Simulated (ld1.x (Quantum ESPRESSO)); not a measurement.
# LDA (PZ) PAW dataset for Fr (Z = 87), scalar-relativistic all-electron reference.

francium (Fr), PAW, made with ld1.x (Quantum ESPRESSO) 7.5 (LDA (PZ), scalar-relativistic). Core [Xe] 4f14 5d10, reference 6s2 6p6 6d0 7s1 7p0. Waves: 6s (bound): rcut 2.25, rcutus 2.65 bohr; 7s (bound): rcut 2.25, rcutus 2.65 bohr; 6p (bound): rcut 3.60, rcutus 4.20 bohr; 7p (bound, empty): rcut 3.60, rcutus 4.20 bohr; 6d (bound, empty): rcut 4.45, rcutus 4.80 bohr; 6d channel at 2.15 Ry: rcut 4.45, rcutus 4.80 bohr. Local part: all-electron potential smoothed inside 4.80 bohr (lloc = -1). Core correction: a·sin(br)/r model core inside 1.75 bohr. Augmentation charge: PSQ, inside the norm-conserving radii.

All-electron outer shells of the reference configuration (LDA (PZ), scalar-relativistic, ld1.x):

```csv
shell,level (eV),outermost node (bohr),outermost maximum (bohr)
5p,-143.56,0.44,0.79
5d,-57.70,0.47,0.91
6s,-28.70,0.88,1.58
6p,-12.34,1.01,1.93
7s,-2.34,2.12,4.52
7p,-0.65,2.80,6.83
6d,-0.31,1.29,4.36
```

Calculated quality:

```json
{
  "Cutoffs needed": "8 Ry and 12 Ry (the cutoffs (Ry, on a coarse ladder) from which the occupation-weighted sum of valence levels, in a spherical-Bessel basis at the reference potential, stays within 10 and 1 mRy of its value at 400 Ry)",
  "Ghost test": "no extra level below or beside the all-electron valence levels (s, p, d, f tested) (spherical-Bessel basis up to 400 Ry, 20 bohr box)",
  "Configuration tests": "test run stopped at test 4 of 9 (negative rho)",
  "Lowest eigenvalue of the overlap operator": "0.03 (p channel)",
  "Density cutoff estimated by the generator": "67 Ry"
}
```

Generation and tests took about 3.3 s on one core of a shared server CPU.
